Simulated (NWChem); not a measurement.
```json
[
 {"": "A", "SMILES": "[Li][Cl]", "formula": "LiCl", "geometry optimised at": "B3LYP/6-31G* (spherical d)"},
 {"": "B", "SMILES": "[Cl][Cd][F]", "formula": "CdClF", "geometry optimised at": "PBE0/def2-SVP"},
 {"": "C", "SMILES": "[Cl][Cd][Br]", "formula": "CdBrCl", "geometry optimised at": "PBE0/def2-SVP"},
 {"": "D", "SMILES": "[SiH][SiH3]", "formula": "Si2H4, singlet", "geometry optimised at": "PBE0/def2-SVP"}
]
```

### Question
Rank by lowest singlet excitation energy, lowest first, as NWChem gives it at PBE/def2-SVPD, TDA; def2 core potentials past Kr.

### Answer
D (1.96 eV), A (3.97 eV), C (4.25 eV), B (4.65 eV)
